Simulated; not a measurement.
All-electron atom: Cd2+ in [Ar] 3d10 4s1.5 4p6 4d10 5s0.5 (fractional occupations, a model configuration).

Calculated with a radial shooting solver on a logarithmic mesh with Libxc functionals: Dirac Kohn-Sham, exchange-only B88, spin-unpolarised, spherical densities, point nucleus.

Energy parts (hartree):
total: -5591.37408
kinetic: 5865.53780
electron-nucleus: -13532.28921
Hartree: 2227.56704
exchange: -152.18970

Orbitals (lengths in bohr, moments of r in powers of bohr):
| orbital | occ. | eigenvalue (hartree) | <r> | <r^2> |
|---|---|---|---|---|
| 1s1/2 | 2 | -975.2203 | 0.03039 | 0.001249 |
| 2s1/2 | 2 | -145.4370 | 0.1313 | 0.02037 |
| 2p1/2 | 2 | -135.4641 | 0.1112 | 0.01519 |
| 2p3/2 | 4 | -128.3866 | 0.1164 | 0.01651 |
| 3s1/2 | 2 | -27.76137 | 0.3581 | 0.1468 |
| 3p1/2 | 2 | -23.76428 | 0.3494 | 0.1420 |
| 3p3/2 | 4 | -22.50040 | 0.3604 | 0.1509 |
| 3d3/2 | 4 | -15.42232 | 0.3326 | 0.1317 |
| 3d5/2 | 6 | -15.16545 | 0.3361 | 0.1344 |
| 4s1/2 | 1.5 | -4.66882 | 0.8759 | 0.8691 |
| 4p1/2 | 2 | -3.38185 | 0.9336 | 0.9978 |
| 4p3/2 | 4 | -3.16423 | 0.9639 | 1.064 |
| 4d3/2 | 4 | -1.19034 | 1.219 | 1.777 |
| 4d5/2 | 6 | -1.16279 | 1.235 | 1.825 |
| 5s1/2 | 0.5 | -0.79301 | 2.445 | 6.746 |

The highest occupied level is 5s1/2 at -21.579 eV. The density falls to 0.001 e/bohr^3 at r = 3.47 bohr.

Timing: the calculation behind this took 0.17 s on one thread (processor not recorded).
